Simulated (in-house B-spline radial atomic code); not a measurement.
**RPA and G0W0 on PBE: Fl8+**

Configuration [Rn] 5f14 6d5 7s1, highest spin, mean-field start PBE. Computed with a B-spline radial code for spherical atoms: all electrons, scalar-relativistic (spin-free one-electron X2C), finite nucleus, each spin shell either full or empty, empty states to l = 9 with an (l + 1/2)⁻⁴ tail; G0W0 by contour deformation at full frequency.

The configuration is carried over from the isoelectronic series.

Without the two-electron picture change, the correlation of inner shells comes somewhat too large for so heavy an element.

Command:
```bash
python run_gw.py task.json out
```
Settings (radii: box in bohr, nucleus in fm):
```
Z                        114
electrons                106
configuration            [Rn] 5f14 6d5 7s1
hamiltonian              x2c
method                   pbe,pbe
lmax                     9
rms_radius               6.10357
spin_polarised           True
box_radius               7.7
intervals                65
ion_configuration        [Rn] 5f14 6d5
```

Cost of the run: 35 s on 1 thread of Arm Neoverse N1 (shared host).

Energies (hartree):

| term | value |
| --- | --- |
| mean-field total | -49348.86611 |
| Hartree-Fock functional on these orbitals | -49330.39949 |
| direct second order | -11.876 |
| second-order exchange | 2.866 |
| SOSEX correction | 2.7366 |

Task: What is the RPA correlation energy, and what remains with SOSEX?

Result: RPA gives -10.594 hartree (-2.72 eV per electron); RPA + SOSEX gives -7.8575, and the second-order doubles -9.01 hartree (no singles). SOSEX takes back 26 % of the RPA value.

Quasi-particle levels (eV):

```
  level  occupied  mean field  Σx - vxc     Σc  QP weight     G0W0
  7s up       yes     -106.87     -4.93      ?          ?        ?
  6d up       yes     -120.24     -8.54  -0.59      0.968  -129.38
6p down       yes     -184.82    -10.30  -0.62      0.960  -195.75
6d down        no     -115.04     10.44  -3.57      0.968  -108.17
```

G0W0 = mean field + (Σx - vxc) + Σc, with Σc (partial-wave tail included) taken at the quasi-particle energy. Only the outer levels were computed. Levels of low weight are left out.

Task: Where does G0W0 put 7s up?

Result: At -113.70 eV, with Σc = -1.90 eV and a quasi-particle weight of 0.977.

Task: What does it cost to remove one electron (to [Rn] 5f14 6d5) by differences of total energies, each species on its own start (correlation terms add to the Hartree-Fock functional)?

Result: PBE 113.06 eV, Hartree-Fock functional 111.45 eV, + RPA 113.48 eV, + RPA + SOSEX 112.92 eV, + second order 114.10 eV.
